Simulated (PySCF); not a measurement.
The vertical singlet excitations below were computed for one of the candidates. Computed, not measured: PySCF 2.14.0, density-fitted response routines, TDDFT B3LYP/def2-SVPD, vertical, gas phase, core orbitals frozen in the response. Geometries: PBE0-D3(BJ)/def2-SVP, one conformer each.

```csv
state,E (eV),f
S1,3.80,0.201
S2,4.48,0.287
S3,4.64,0.221
S4,5.37,0.018
S5,5.58,0.086
S6,5.80,0.015
```

Problem. Which structure fits?
A. `[H]/N=C\C1C=CCC=C1`
B. `C(C)c1ccccn1`
C. `C=C/C=C(\C=C)N=C`

Solution. C. Its S1, at 3.80 eV, is the lowest among the candidates; the nearest of the others has S1 at 4.74 eV. S1 is HOMO→LUMO (64%), HOMO→LUMO+1 (30%). Löwdin shares by element: HOMO carbon 63% or more (atoms not listed hold the other 37%); LUMO carbon 54% or more (atoms not listed hold the other 46%). At the same level the other candidates give, for their lowest levels:
- `CCc1ccccn1`: 4.74 eV (f 0.004); 5.09 eV (f 0.000); 5.37 eV (f 0.057); 6.16 eV (f 0.070); 6.79 eV (f 0.000); T1 4.12 eV; HOMO -7.06, LUMO -1.01 eV
- `[H]/N=C\C1C=CCC=C1`: 5.01 eV (f 0.004); 5.61 eV (f 0.001); 5.78 eV (f 0.007); 6.20 eV (f 0.001); 6.30 eV (f 0.012); HOMO -6.77, LUMO -0.67 eV

Shape of the structure used: `[CH2:1]=[CH:2]/[CH:3]=[C:4](\[CH:5]=[CH2:6])[N:7]=[CH2:8]`: C1–C2–C3–C4 179°, C3–C4–C5–C6 -175°, C3–C4–N7–C8 -51°.
Triplets come from the Tamm–Dancoff approximation.

Cost: 3 timed runs behind this (TDDFT B3LYP/def2-SVPD; inputs of 17 atoms) needed 44 s to 4.8 min of wall time each, on one thread of Arm Neoverse V1 (where recorded). Some hosts were shared, so the times are rough.
